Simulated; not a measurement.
## Abstraction of Cl: Si2H3Cl3 + Si(CH3)Cl2 → Si2H3Cl2 + Si(CH3)Cl3

Gas-phase species: Si2H3Cl3 `Cl[SiH2][SiH](Cl)Cl`, singlet; Si(CH3)Cl2, doublet; Si2H3Cl2 `Cl[SiH][SiH2]Cl`, doublet; Si(CH3)Cl3 (methyltrichlorosilane), singlet. A radical takes Cl: the energy is the difference in strength between two Si–Cl bonds in different surroundings.

Shapes, held fixed at every level: PBE0-D4/def2-TZVP. Flexible molecules stand in one conformer, not always the lowest. Programs: an electronic-structure code. The zero-point and thermal change to 298 K, harmonic and unscaled (PBE0-D4/def2-TZVP), is -1.0 kJ/mol.

```csv
level,kind,ΔH(298 K) (kJ/mol),less CCSD(T)/CBS estimate,core time (sum over the molecules)
SPW92/def2-TZVPP,LDA,-20.4,+0.8,15 s
BHLYP-D4/def2-TZVPP,global hybrid,-20.2,+1.0,44 s
PBE0-D4/def2-TZVPP,global hybrid,-20.0,+1.2,40 s
r2SCAN0-D4/def2-TZVPP,global hybrid,-20.7,+0.5,60 s
wB97M-V/def2-TZVPP,range-separated hybrid,-23.6,-2.4,2 min
CCSD(T)/def2-TZVPP,coupled cluster or CI,-22.4,-1.2,–
CCSD(T)/CBS estimate,coupled cluster or CI,-21.2,0.0,–
```

The highest level, CCSD(T)/CBS estimate, gives ΔH(298 K) = -21.2 kJ/mol; the levels span -23.6 to -20.0. The column of differences is taken from that level and isn't an error. No measured value is set beside it here. Open shells run unrestricted. The CBS estimate extrapolates MP2 from def2-TZVPP and def2-QZVPP and adds CCSD(T) − MP2 in the triple-zeta set, cores frozen. Core time is wall time times threads, on shared x86 and Arm servers, and rough.

Run times: 32 timed runs behind this (inputs of 7 to 8 atoms) took 0.8 to 96 s of wall time each (median 5.3 s), on 4 threads of Intel Xeon 6975P-C or Intel Xeon Platinum 8581C (where recorded). Among them: PBE0-D4/def2-TZVPP single point (4 runs), 2.3 to 3.1 s each; PBE0-D4/def2-TZVP vibrational analysis (4 runs), 53 to 96 s each. Each time covers all that its run computed. Some hosts were shared, and the program was a development build.
